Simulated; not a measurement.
Input (PBE0/def2-TZVP):

Input:
```yaml
crystal:
  periodic: [false, false, false]
  atoms:
    - {symbol: Ca, position_ang: [-0.00000000, -0.00000000, -0.52111138]}
    - {symbol: O, position_ang: [0.00000000, 0.00000000, 1.30277845]}
basis:
  gaussian:
    orbitals: def2-TZVP
hamiltonian:
  xc: {name: PBE0}
relax: {f_tol: 0.003, max_steps: 100}
```

End of the output:

```
mean field -20477.84207303 eV, -752.5468158039 hartree, gradient 9.5e-6 eV, S^2 0.000000; 0 other end points of the search recorded, 0 dependent functions left out
the calculation of the forces begins
reference -20477.84210931 eV, -752.5468171371 hartree; 14, 14 occupied and 53, 53 virtual orbitals, 550 factors
relax step   5: F+E_penalty+E_count = -20477.84207303 eV  Δ(F+E_penalty+E_count) = -2.240e-7 eV  max|allowed force component| = 1.360e-7 eV/Å  Δτ_max = 0.0001 Å  (20 SCF iters, accepted)
integrals: 0.01 GiB planned
550 factors; their error is unknown
mean field: 0.15 GiB planned
mean field evaluation 64: about -20477.8421 eV, gradient 2.1e-5 eV
mean field -20477.84207303 eV, -752.5468158039 hartree, gradient 2.1e-5 eV, S^2 0.000000; 1 other end points of the search recorded, 0 dependent functions left out
the calculation of the forces begins
reference -20477.84210931 eV, -752.5468171371 hartree; 14, 14 occupied and 53, 53 virtual orbitals, 550 factors
Total energy: -20477.84210931 eV, -752.5468171371 hartree
Atom 0 at    -0.000000    -0.000000    -0.511462 Å, force    -0.000000    -0.000000    -0.000000 eV/Å
Atom 1 at     0.000000     0.000000     1.293129 Å, force     0.000000     0.000000     0.000000 eV/Å
Dipole moment:     0.000000    -0.000000    -1.825871 e Å
```
